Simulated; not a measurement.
Reaction (formal exchange of groups at the Se–Ga bond): `[OH][GaH][SeH]` + `C#CC` → `C#CC[SeH]` + `[OH][GaH2]`

Computed with an electronic-structure code on PBE0-D4/def2-TZVP structures; ΔE is electronic, products minus reactants. CCSD(T)/CBS adds triple-zeta CCSD(T) − MP2 to the extrapolated MP2 energy (def2 sets, frozen cores). This one scheme is used for every species. DFT in def2-TZVPP. HSE06 is defined as in plane-wave codes. For Ga, Se outer-core shells are correlated without core-valence functions, which leaves a few kJ/mol of doubt a bond. Scalar relativity is left out up to krypton. Each species was taken in one conformer, which may not be the lowest.

`[OH][GaH][SeH]`:

Cartesian coordinates in Å:
```
O -0.873 0.083 1.329
Ga 0.573 -0.405 0.409
Se 0.724 0.134 -1.851
H -1.532 0.560 0.821
H 1.690 -1.179 1.154
H -0.582 0.806 -1.861
```

`C#CC`:

Cartesian coordinates in Å:
```
C -0.889 1.179 -0.842
C -0.262 0.347 -0.248
C 0.497 -0.658 0.470
H -1.446 1.917 -1.370
H -0.145 -1.208 1.163
H 0.943 -1.377 -0.221
H 1.302 -0.199 1.048
```

`C#CC[SeH]`:

```xyz
8

C     1.506   -0.800   -1.262
C     0.718   -0.460   -0.424
C    -0.238   -0.036    0.567
Se   -1.404    1.352   -0.214
H     2.209   -1.106   -2.001
H     0.266    0.389    1.435
H    -0.864   -0.870    0.884
H    -2.193    1.530    1.014
```

`[OH][GaH2]`:

Z-matrix (Å, degrees):
```
Ga
O 1 1.788
H 1 1.565 2 117.5
H 1 1.556 2 113.8 3 180.0
H 2 0.959 1 114.1 3 0.0
```

**Question.** Is it downhill or uphill in electronic energy at CCSD(T)/CBS, and by how much? (Best estimate.)

**Answer.** The program gave: Uphill: ΔE = +167.0 kJ/mol.

**Question.** What do these levels give: LDA (SPW92), BHLYP-D4, CAM-B3LYP-D4, ωB97X-V, ωB97M-V, BLYP, r2SCAN, HSE06, HF/def2-SVP, MP2/def2-SVP, CCSD(T)/def2-SVP, MP2/def2-QZVPP? (Best estimate.)

**Answer.** The calculation gave: LDA (SPW92) 162.4, BHLYP-D4 170.6, CAM-B3LYP-D4 163.2, ωB97X-V 162.7, ωB97M-V 163.4, BLYP 161.0, r2SCAN 170.1, HSE06 168.6, HF/def2-SVP 178.7, MP2/def2-SVP 172.3, CCSD(T)/def2-SVP 169.8, MP2/def2-QZVPP 165.7 kJ/mol.

**Question.** What do rigid-rotor, harmonic-oscillator terms from PBE0-D4/def2-TZVP frequencies (298.15 K, 1 bar) make of the CCSD(T)/CBS value? (An estimate is asked.)

**Answer.** Computed: ΔZPE = -8.3 kJ/mol, ΔH = +157.8 kJ/mol, ΔS = 7 J/(mol·K), ΔG = +155.6 kJ/mol.

Largest T1 diagnostic among the species: 0.015.

Leaving LDA and LC-ωPBE aside and taking each functional with its dispersion term where it has one, the values, not all of them listed here, spread over 16.7 kJ/mol, from revPBE-D4 to r2SCAN0-D4. From r2SCAN to r2SCAN0 (25 % exact exchange), in def2-TZVPP and without D4, ΔE moves by +3.3 kJ/mol.

Wall-clock times of runs on species here (5 to 8 atoms): revPBE-D4/def2-TZVPP single point (4 runs), 0.6 to 2.5 s each; PBE-D4/def2-TZVPP single point (4 runs), 0.7 to 3.1 s each; CCSD(T)/def2-SVP single point (4 runs), 0.45 to 6 s each; wB97X-V/def2-TZVPP single point (4 runs), 2.1 to 9.5 s each; PBE0-D4/def2-TZVP relaxation (4 runs), 4.9 to 28 s each; PBE0-D4/def2-TZVP vibrational analysis (4 runs), 21 s to 2.4 min each. They ran on 2 to 4 threads of Arm Neoverse V1 or Arm Neoverse V2 (where recorded). Some hosts were shared, so the times are rough. The program was a development build.
